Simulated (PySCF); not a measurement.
Screening by computed properties: pick the candidate that meets the target.

Species are written as SMILES; each is one conformer at its optimised geometry, gas phase, non-relativistic unless stated. Electronic properties by PySCF.

The conformers computed, where there is a choice (atom-mapped SMILES and torsion angles):
- `[CH2:1]=[CH:2][C:3]([CH3:4])([CH3:5])[O:6][SiH2:7][S:8][CH3:9]`: C1–C2–C3–C4 17°, C2–C3–O6–Si7 128°, C3–O6–Si7–S8 -62°, O6–Si7–S8–C9 -169°
- `[CH2:1]=[CH:2][CH2:3][Si:4]1([C:5]#[N:6])[SiH2:7][CH2:8][SiH2:9]1`: C1–C2–C3–Si4 101°, C2–C3–Si4–C5 179°
- `[CH3:1][CH2:2][CH2:3][C@@H:4]1[CH2:5][S:6][C@H:7]1[O:8][SiH3:9]`: C1–C2–C3–C4 -178°, C2–C3–C4–C5 179°, S6–C7–O8–Si9 -58°
- `[CH3:1][CH2:2][C:3]([CH3:4])([CH3:5])[SiH:6]1[NH:7][SiH2:8][NH:9]1`: C1–C2–C3–C4 67°, C2–C3–Si6–N7 86°
- `[CH3:1][CH2:2][C:3]([CH3:4])([CH3:5])[N:6]1[SiH2:7][NH:8][SiH2:9]1`: C1–C2–C3–C4 -178°, C2–C3–N6–Si7 49°
- `[F:1][CH:2]([F:3])[CH2:4][n+:5]1[cH:6][cH:7][o:8][cH:9]1`: F1–C2–C4–N5 -58°, C2–C4–N5–C6 88°

(1) Wanted: HOMO–LUMO gap below 6.1 eV (PBE0/pcSseg-1) and dipole moment above 1 D (PBE0/pcSseg-1), at GFN2-xTB geometries. Which candidate meets both?
A. `CCC(C)([SiH]1N[SiH2]N1)C`
B. `CC(N1[SiH2]N[SiH2]1)(CC)C`
C. `C=CC(C)(C)O[SiH2]SC`
D. `C=CC[Si]1(C#N)[SiH2]C[SiH2]1`
E. `CCC[C@@H]1CS[C@H]1O[SiH3]`

(2) Wanted: HOMO energy below -10 eV (PBE0/pcSseg-1) and smallest rotational constant above 0.67 GHz (GFN2-xTB), at GFN2-xTB geometries. Which candidate meets both?
A. `CC(C)([SiH]1N[SiH2]N1)CC`
B. `O([SiH2]SC)C(C)(C=C)C`
C. `FC(F)C[N+]1=COC=C1`
D. `C=CC[Si]1(C#N)[SiH2]C[SiH2]1`

Results:

(1) D. Computed values:
```csv
species,HOMO–LUMO gap,dipole moment
C=CC[Si]1(C#N)[SiH2]C[SiH2]1,6.05 eV,4.06 D
CC(N1[SiH2]N[SiH2]1)(CC)C,6.23 eV,0.15 D
CCC[C@@H]1CS[C@H]1O[SiH3],6.34 eV,1.54 D
C=CC(C)(C)O[SiH2]SC,6.76 eV,1.28 D
CCC(C)([SiH]1N[SiH2]N1)C,6.88 eV,0.31 D
```

(2) C. Computed values:
```csv
species,HOMO energy,smallest rotational constant
FC(F)C[N+]1=COC=C1,-13.23 eV,1.105 GHz
C=CC[Si]1(C#N)[SiH2]C[SiH2]1,-7.48 eV,0.636 GHz
CC(C)([SiH]1N[SiH2]N1)CC,-6.83 eV,0.697 GHz
O([SiH2]SC)C(C)(C=C)C,-6.70 eV,0.542 GHz
```

Time and hardware: 6 timed runs behind this (PBE0/pcSseg-1 NMR shielding; inputs of 15 to 25 atoms) took 30 s to 1.9 min of wall time each (median 61 s), on one thread of various Arm Neoverse processors (where recorded). Some hosts were shared with other jobs.
